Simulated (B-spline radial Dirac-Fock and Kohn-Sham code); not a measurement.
**The Fm atom: differential elastic cross section for electrons at 146 eV**

These are calculated numbers from a radial finite-basis atomic code; the model is relativistic (Dirac) partial waves in the static field of the Dirac-Fock atom with Furness-McCarthy exchange, without polarisation or absorption potentials. Below a few hundred eV the neglected polarisation potential matters, most of all at small angles.

```
θ (°)  dσ/dΩ (a₀²/sr)  Sherman function
    0             128             0.000
   10            43.7             0.001
   20            4.16            -0.070
   30           0.815            -0.188
   40            1.61             0.140
   50            1.48             0.272
   60           0.465             0.530
   70           0.170            -0.417
   80           0.952            -0.315
   90            1.46            -0.218
  100           0.926            -0.192
  110           0.321             0.020
  120           0.587             0.230
  130           0.962             0.166
  140           0.476             0.176
  150           0.124            -0.322
  160            1.73            -0.072
  170            4.82            -0.022
  180            6.44             0.000
```

The total elastic cross section is 23.2 a₀², the first transport cross section 11.6 a₀² and the second, weighted with (3/2) sin²θ, 10.8 a₀². The mean deflection is ⟨1 − cos θ⟩ = 0.500, and 24 % of the collisions scatter beyond 90°.

On this grid of angles the cross section has minima near 30°, 70°, 110°, 150°, from interference among the few low partial waves with large phase shifts.

Phase shifts modulo π (rad) for κ = −1 to −5: -0.350, 0.145, 0.498, 0.275, -1.226.
